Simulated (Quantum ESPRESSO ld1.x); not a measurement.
Results of a calculation; reference values are marked as such.
Input (ld1.x (Quantum ESPRESSO 7.5)):

```
 &input
    zed=20.0,
    iswitch=1,
    rel=0,
    lsd=1,
    dft='SLA-VWN',
    config='[Ar] 4s0.5 4p0.5',
    verbosity='high',
    prefix='ld1',
    max_out_wfc=37,
    file_charge='ld1.rho',
 /
```

Command: `OMP_NUM_THREADS=1 ld1.x < ld1.in > ld1.out`

It prints (banner and zero overlaps left out):

```
     Program LD1 v.7.5 starts

     --------------------------- All-electron run ----------------------------

     atomic number is 20.00
     dft =SLA-VWN   lsd =1 sic =0 latt =0  beta=0.20 tr2=1.0E-14
     Exchange-correlation= SLA-VWN
                           (   1   2   0   0   0   0   0)
     mesh =1827 r(mesh) = 100.71228 a.u. xmin = -7.00 dx = 0.00800
     1 Ry =  13.60569312 eV

     n l     nl                  e(Ry)          e(Ha)          e(eV)
     1 0     1S 1( 1.00)    -288.432161024    -144.216080512  -3924.3194697
     2 0     2S 1( 1.00)     -30.653990917     -15.326995459   -417.0687934
     2 1     2P 1( 3.00)     -25.130946566     -12.565473283   -341.9239469
     3 0     3S 1( 1.00)      -3.966649925      -1.983324962    -53.9690216
     3 1     3P 1( 3.00)      -2.612713369      -1.306356685    -35.5477763
     4 0     4S 1( 0.50)      -0.715842446      -0.357921223     -9.7395326
     4 1     4P 1( 0.50)      -0.487617939      -0.243808969     -6.6343800
     1 0     1S 2( 1.00)    -288.429874968    -144.214937484  -3924.2883663
     2 0     2S 2( 1.00)     -30.651699692     -15.325849846   -417.0376197
     2 1     2P 2( 3.00)     -25.128523615     -12.564261808   -341.8909809
     3 0     3S 2( 1.00)      -3.960570859      -1.980285430    -53.8863117
     3 1     3P 2( 3.00)      -2.604808683      -1.302404342    -35.4402276
     4 0     4S 2( 0.00)      -0.653568170      -0.326784085     -8.8922480
     4 1     4P 2( 0.00)      -0.430657476      -0.215328738     -5.8593935

     final scf error:  4.4E-15 reached in  26 iterations

     Etot =   -1350.913844 Ry,    -675.456922 Ha,  -18380.119194 eV
     Total magnetization:    1.00 Bohr mag.

     Ekin =    1348.783686 Ry,     674.391843 Ha,   18351.136920 eV
     Encl =   -3191.476743 Ry,   -1595.738372 Ha,  -43422.253176 eV
     Eh   =     559.724598 Ry,     279.862299 Ha,    7615.441118 eV
     Exc  =     -67.945385 Ry,     -33.972692 Ha,    -924.444057 eV

     normalization and overlap integrals

     s(1S/1S) =  1.000000  <r> =   0.0775  <r2> =    0.0081  r(max) =   0.0508
     s(2S/2S) =  1.000000  <r> =   0.3680  <r2> =    0.1603  r(max) =   0.3025
     s(2P/2P) =  1.000000  <r> =   0.3292  <r2> =    0.1341  r(max) =   0.2477
     s(3S/3S) =  1.000000  <r> =   1.1630  <r2> =    1.5625  r(max) =   0.9963
     s(3P/3P) =  1.000000  <r> =   1.2699  <r2> =    1.9039  r(max) =   1.0453
     s(4S/4S) =  1.000000  <r> =   3.5529  <r2> =   14.2893  r(max) =   3.1027
     s(4P/4P) =  1.000000  <r> =   4.2821  <r2> =   20.7844  r(max) =   3.7594
     s(1S/1S) =  1.000000  <r> =   0.0775  <r2> =    0.0081  r(max) =   0.0508
     s(2S/2S) =  1.000000  <r> =   0.3680  <r2> =    0.1603  r(max) =   0.3025
     s(2P/2P) =  1.000000  <r> =   0.3292  <r2> =    0.1341  r(max) =   0.2477
     s(3S/3S) =  1.000000  <r> =   1.1618  <r2> =    1.5584  r(max) =   0.9963
     s(3P/3P) =  1.000000  <r> =   1.2660  <r2> =    1.8892  r(max) =   1.0453
     s(4S/4S) =  1.000000  <r> =   3.5829  <r2> =   14.6158  r(max) =   3.1027
     s(4P/4P) =  1.000000  <r> =   4.4387  <r2> =   22.4750  r(max) =   3.8201

     ------------------------ End of All-electron run ------------------------
```

Run on one thread of a shared host, so times are rough (Intel(R) Xeon(R) Processor @ 2.60GHz): 0.66 s of CPU time, 0.69 s wall, 26 iterations on 1827 mesh points.
